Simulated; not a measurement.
Reactions of `CC[SiH]([SiH3])Cl`.

Isolated molecules relaxed with PBE0-D4/def2-TZVP; ΔE leaves out vibrations. CCSD(T)/CBS adds triple-zeta CCSD(T) − MP2 to the extrapolated MP2 energy (def2 sets, frozen cores). This one scheme is used for every species. Double bonds are as drawn, so ΔE can hold a change between cis and trans. DFT in def2-TZVPP. For Ge outer-core shells are correlated without core-valence functions, which leaves a few kJ/mol of doubt a bond. Scalar relativity is left out up to krypton. One conformer a species, not always the lowest. Close contacts that the SMILES don't draw, and that count in the energies: Cl···B 2.13 Å in `BC(Cl)CC`.

```
                                                                                         reaction  HF/CBS(def2) (kcal/mol)  ωB97X-V (kcal/mol)  PBE-D4 (kcal/mol)  PBE0-D4 (kcal/mol)
          `CC[SiH]([SiH3])Cl` + `O[SiH2][SiH](Cl)Cl` → `O[SiH2][SiH]([SiH3])Cl` + `CC[SiH](Cl)Cl`                     -2.6                -2.9               -2.8                -3.0
                                         `CC[SiH]([SiH3])Cl` + `C=N` → `C=NCC` + `[SiH3][SiH2]Cl`                      8.3                10.7               10.8                11.2
                                     `CC[SiH]([SiH3])Cl` + `BCCl` → `BC(Cl)CC` + `[SiH3][SiH2]Cl`                      8.4                 5.0                2.7                 3.8
                      `CC[SiH]([SiH3])Cl` + `C=N/C(O)=C/F` → `C=N[SiH]([SiH3])Cl` + `CC/C(O)=C/F`                    -20.3               -16.4              -13.0               -14.4
  `CC[SiH]([SiH3])Cl` + `[F][Ge]([SH])([Cl])[Cl]` → `CC[SiH](Cl)Cl` + `[F][Ge]([SiH3])([SH])[Cl]`                    -13.8               -13.6              -13.5               -13.5
                                    `CC[SiH]([SiH3])Cl` + `CNCNC` → `CN[SiH]([SiH3])Cl` + `CCCNC`                    -18.9               -17.8              -16.6               -17.2
                                    `CC[SiH]([SiH3])Cl` + `CCCOC` → `CO[SiH]([SiH3])Cl` + `CCCCC`                    -32.4               -29.6              -27.3               -28.4
`CC[SiH]([SiH3])Cl` + `N[Si](O)([SiH3])O[SiH3]` → `N[Si](O)([SiH3])[SiH3]` + `CC[SiH](Cl)O[SiH3]`                      4.4                 3.7                3.3                 3.7
                        `CC[SiH]([SiH3])Cl` + `CO[SiH](F)S` → `CC[SiH](Cl)OC` + `F[SiH]([SiH3])S`                      1.0                 0.4                0.0                 0.4
                      `CC[SiH]([SiH3])Cl` + `CN(C)[SiH2]O` → `CN(C)[SiH]([SiH3])Cl` + `CC[SiH2]O`                      2.0                 1.6                1.5                 1.6
```

Q: Give the CCSD(T)/CBS values in the same order. (An estimate is asked.)

A: The calculation gave: -3.0, 11.5, 4.1, -17.2, -14.9, -18.6, -31.0, 4.0, 0.7, 1.6 kcal/mol.

Largest T1 diagnostic: 0.014, for `C=N/C(O)=C/F`.

Wall times of runs on species here (5 to 17 atoms): PBE-D4/def2-TZVPP single point (29 runs), 1.2 to 16 s each on 2 to 8 threads, plus one NVIDIA H100 GPU for 6 of the runs; wB97X-V/def2-TZVPP single point (29 runs), 2.6 to 36 s each on 2 to 8 threads, plus one NVIDIA H100 GPU for 6 of the runs; PBE0-D4/def2-TZVP relaxation (29 runs), 8.5 s to 3 min each on 2 to 8 threads, plus one NVIDIA H100 GPU for 6 of the runs; CCSD(T)/def2-TZVPP single point (29 runs), 2.5 s to 15 min each on 2 to 8 threads, plus one NVIDIA H100 GPU for 7 of the runs. They ran on various AMD EPYC, Arm Neoverse and Intel Xeon processors (where recorded). Some hosts and some GPUs were shared, so the times are rough. The program was a development build.
